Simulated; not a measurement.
A set of 12 reactions (carbene extrusion), with CCSD(T)/CBS values in kJ/mol:

```
                                                           reaction     ΔE
  `C[O][GeH]([OH])[OH]` → `[CH2]` (triplet) + `[OH][GeH]([OH])[OH]`  377.9
                                     `CCC(Cl)Cl` → `Cl[C]Cl` + `CC`  317.6
                                 `CBCS` → `[CH2]` (triplet) + `BCS`  510.1
    `C[S][Al]([Cl])[Cl]` → `[CH2]` (triplet) + `[SH][Al]([Cl])[Cl]`  417.6
           `C[Si@H]1C[C@H]1Cl` → `ClC1C[SiH2]1` + `[CH2]` (triplet)  483.5
                  `C[NH][GaH2]` → `[CH2]` (triplet) + `[NH2][GaH2]`  394.9
                                      `N=C=CCF` → `[CH]F` + `C=C=N`  362.8
                           `N=C=CCF` → `[CH2]` (triplet) + `N=C=CF`  474.6
                                `FC[SiH2]CI` → `[SiH3]CI` + `[CH]F`  382.4
`C[N](C)[Al]([OH])[OH]` → `[CH2]` (triplet) + `C[NH][Al]([OH])[OH]`  405.7
                                           `CC(F)F` → `F[C]F` + CH₄  252.7
                            `C[Si]O` → `[CH2]` (triplet) + `O[SiH]`  483.3
```

Calculated with an electronic-structure code (gas phase, PBE0-D4/def2-TZVP geometries, no zero-point term in ΔE). CCSD(T)/CBS is the MP2 limit (def2-TZVPP, def2-QZVPP) plus CCSD(T) − MP2 in def2-TZVPP, frozen cores. Small cases extrapolate CCSD(T) itself. Functionals use def2-TZVPP. B3LYP here is the variant with VWN-RPA as its local correlation; programs differ in this. Triplets are unrestricted, without spin–orbit coupling. def2 core potentials past Kr. For Ga, Ge, I outer-core shells are correlated without core-valence functions, which leaves a few kJ/mol of doubt a bond. Scalar relativity is left out up to krypton. One conformer a species, not always the lowest. Close contacts that the SMILES don't draw, and that count in the energies: S···B 2.15 Å in `CBCS`.

Question: Give the mean, mean absolute and largest difference (level minus CCSD(T)/CBS, kJ/mol) for: PBE-D4, ωB97M-V, B2PLYP, r2SCAN, PBE0, B3LYP, HF/def2-TZVPP, MP2/def2-TZVPP, SCS-MP2/def2-TZVPP, CCSD/def2-TZVPP, CCSD(T)/def2-TZVPP, MP2/def2-QZVPP, HF/CBS(def2), CCSD/CBS(def2). (Estimate.)

Answer: Computed: 
```json
{"level": "PBE-D4", "mean": "8.1", "mean absolute": "10.4", "largest": "19.9"}
{"level": "ωB97M-V", "mean": "1.2", "mean absolute": "3.2", "largest": "-7.0"}
{"level": "B2PLYP", "mean": "-8.0", "mean absolute": "8.0", "largest": "-14.8"}
{"level": "r2SCAN", "mean": "-11.2", "mean absolute": "18.8", "largest": "-24.1"}
{"level": "PBE0", "mean": "0.1", "mean absolute": "8.1", "largest": "19.7"}
{"level": "B3LYP", "mean": "-16.6", "mean absolute": "16.6", "largest": "-33.8"}
{"level": "HF/def2-TZVPP", "mean": "-112.8", "mean absolute": "112.8", "largest": "-181.6"}
{"level": "MP2/def2-TZVPP", "mean": "8.6", "mean absolute": "8.8", "largest": "25.9"}
{"level": "SCS-MP2/def2-TZVPP", "mean": "2.9", "mean absolute": "3.2", "largest": "10.5"}
{"level": "CCSD/def2-TZVPP", "mean": "-17.7", "mean absolute": "17.7", "largest": "-27.7"}
{"level": "CCSD(T)/def2-TZVPP", "mean": "-9.5", "mean absolute": "9.5", "largest": "-14.1"}
{"level": "MP2/def2-QZVPP", "mean": "14.0", "mean absolute": "14.0", "largest": "28.7"}
{"level": "HF/CBS(def2)", "mean": "-113.1", "mean absolute": "113.1", "largest": "-182.5"}
{"level": "CCSD/CBS(def2)", "mean": "-8.3", "mean absolute": "9.0", "largest": "-17.4"}
```

The largest T1 diagnostic in the set is 0.020, for `Cl[C]Cl` (customary mark 0.02).

CCSD(T)/CBS is a level of theory with its own doubt, and the functionals carry their triple-zeta basis error, so these figures describe this set and don't rank the functionals.

Wall times of runs on species here (3 to 14 atoms): PBE-D4/def2-TZVPP single point (27 runs), 0.3 to 11 s each on 2 to 4 threads; B97M-V/def2-TZVPP single point (24 runs), 1 to 26 s each on 2 to 4 threads; wB97M-V/def2-TZVPP single point (27 runs), 0.9 to 34 s each on 2 to 4 threads; PBE0-D4/def2-TZVP relaxation (27 runs), 0.85 to 98 s each on 2 to 4 threads, plus one NVIDIA H100 GPU for one of the runs; MP2/def2-QZVPP single point (16 runs), 3.6 to 42 s each on 2 to 4 threads, plus one NVIDIA H100 GPU for one of the runs; PBE0-D4/def2-TZVP vibrational analysis (24 runs), 1.7 s to 4.3 min each on 2 to 4 threads. They ran on various AMD EPYC, Arm Neoverse and Intel Xeon processors (where recorded). Some hosts and some GPUs were shared, so the times are rough. The program was a development build.
